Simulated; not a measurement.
C3H3F5, SMILES `FCC(F)(F)C(F)F`. Charge 0, multiplicity 1.

```xyz
11

F     0.094   -1.123   -1.650
C     0.933   -0.395   -0.843
C     0.266   -0.163    0.496
F     0.095   -1.338    1.141
F     1.089    0.607    1.239
C    -1.109    0.504    0.394
F    -1.568    0.774    1.627
F    -0.982    1.667   -0.281
H     1.856   -0.956   -0.678
H     1.149    0.564   -1.317
H    -1.823   -0.140   -0.128
```

(1) What are the harmonic wavenumbers in cm⁻¹ at PBE0-D4/def2-TZVP (finite differences of forces, unscaled)? (Estimate.)

(2) Is this a minimum?

(3) Give the ideal-gas thermochemistry at 298.15 K and 1 bar (rigid rotor, harmonic oscillator; point group C1, symmetry number 1).

(4) And at 400, 500, 600, 800 and 1000 K?

## Answers

(1) Computed: 67, 106, 181, 237, 259, 338, 405, 471, 549, 602, 683, 849, 950, 1120, 1149, 1169, 1177, 1240, 1258, 1304, 1379, 1427, 1438, 1487, 3084, 3112, 3149.

(2) Yes, all 27 modes are real.

(3) Zero-point energy 174.6 kJ/mol; H(298) − E = 197.0 kJ/mol; entropy 364.7 J/(mol·K), of which translation 169.9, rotation 118.3, vibration 76.4; G(298) − E = 88.2 kJ/mol. Modes under 100 cm⁻¹ are hindered rotations or soft bends, so the harmonic entropy is rough.

(4) 
| T (K) | H − E (kJ/mol) | S (J/mol/K) | G − E (kJ/mol) |
| --- | --- | --- | --- |
| 400 | 209.9 | 401.9 | 49.2 |
| 500 | 224.8 | 435.0 | 7.3 |
| 600 | 241.5 | 465.4 | -37.7 |
| 800 | 278.8 | 518.8 | -136.3 |
| 1000 | 319.7 | 564.4 | -244.7 |

Wall times of runs on this molecule (11 atoms): PBE0-D4/def2-TZVP relaxation, 43 s; PBE0-D4/def2-TZVP vibrational analysis, 4.6 min. They ran on 4 threads of Arm Neoverse V1. The hosts were shared, so the times are rough. The program was a development build.
